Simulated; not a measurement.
Reactions of C₃H₈OSi (`C=C[SiH](C)O`).

Program: an electronic-structure code. Geometries: PBE0-D4/def2-TZVP. ΔE: electronic, gas phase. CCSD(T)/CBS adds triple-zeta CCSD(T) − MP2 to the extrapolated MP2 energy (def2 sets, frozen cores). This one scheme is used for every species. For Ge outer-core shells are correlated without core-valence functions, which leaves a few kJ/mol of doubt a bond. Scalar relativity is left out up to krypton. One conformer a species, not always the lowest.

(1) Order these by ΔE at CCSD(T)/CBS, lowest first. (An estimate is asked.)
A. `C=C[SiH](C)O` → `OC1([SiH3])CC1`
B. `C=C[SiH](C)O` + `C#C[SiH](C)Cl` → `C#C[Si](C)(C)Cl` + `C=C[SiH2]O`
C. `C=C[SiH](C)O` + `C=CCS` → `C=CCSC=C` + `C[SiH2]O`
D. `C=C[SiH](C)O` + `[OH][GeH2][OH]` → `C[SiH](O)[O][GeH2][OH]` + ethylene
E. `C=C[SiH](C)O` → `C/C=C(\O)[SiH3]`

Largest T1 diagnostic: 0.012, for `C/C=C(\O)[SiH3]`.

## Answers

(1) D (-32.6 kcal/mol), B (-1.1 kcal/mol), C (+7.2 kcal/mol), E (+48.0 kcal/mol), A (+59.7 kcal/mol).

Wall times of runs on species here: PBE0-D4/def2-TZVP vibrational analysis (7 runs), 12 s to 5.1 min each. They ran on 2 to 4 threads of AMD EPYC 7R13 (where recorded). Some shared hosts; development build.
